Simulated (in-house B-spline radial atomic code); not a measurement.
## Fr¹⁶⁺: 2s2 2p6 3s2 3p6 3d10 4s2 4p6 4d10 4f14 5s2 5p6 5d5 (with a hole in an inner shell)

Method: Dirac-Hartree-Fock, average of configuration, Fermi nucleus of rms radius 5.6951 fm. Calculated with an all-electron radial atomic-structure program (B-spline basis).

Screening seen three ways: the hydrogenic charge with the same mean radius, Z_r = [3n² - l(l+1)]/(2<r>), the one with the same energy, Z_e = n√(-2ε), and Slater's rules. Values are occupation-weighted means over j. An effective charge above Z reflects the relativistic contraction of the inner shells.

| shell | electrons | ε (eV) | <r> (bohr) | Z_r | Z_e | Slater |
| --- | --- | --- | --- | --- | --- | --- |
| 2s | 2 | -19903 | 0.06038 | 99.38 | 76.49 | 84.55 |
| 2p | 6 | -17310 | 0.05516 | 90.65 | 71.34 | 84.55 |
| 3s | 2 | -5278.4 | 0.1562 | 86.44 | 59.09 | 77.75 |
| 3p | 6 | -4507.8 | 0.1576 | 79.31 | 54.61 | 77.75 |
| 3d | 10 | -3636.8 | 0.1442 | 72.83 | 49.05 | 67.85 |
| 4s | 2 | -1574.4 | 0.3402 | 70.55 | 43.03 | 61.25 |
| 4p | 6 | -1309.1 | 0.3594 | 64.00 | 39.24 | 61.25 |
| 4d | 10 | -977.08 | 0.3748 | 56.03 | 33.90 | 49.85 |
| 4f | 14 | -628.54 | 0.374 | 48.13 | 27.19 | 38.45 |
| 5s | 2 | -563.78 | 0.7069 | 53.05 | 32.19 | 31.35 |
| 5p | 6 | -472.86 | 0.769 | 47.46 | 29.48 | 31.35 |
| 5d | 5 | -360.08 | 0.8685 | 39.72 | 25.72 | 19.60 |

The least bound orbital is 5d5/2 at -357 eV, and it is also the most diffuse (<r> = 0.8765 bohr).

Spin-orbit splittings of the orbital energies (j = l + 1/2 above j = l - 1/2 when positive): 2p 3159 eV, 3p 729.4 eV, 3d 154.2 eV, 4p 189.8 eV, 4d 36.73 eV, 4f 9.206 eV, 5p 46.67 eV, 5d 7.769 eV.

Timing: the run behind this took 1.2 s of wall time on one thread (processor not recorded).
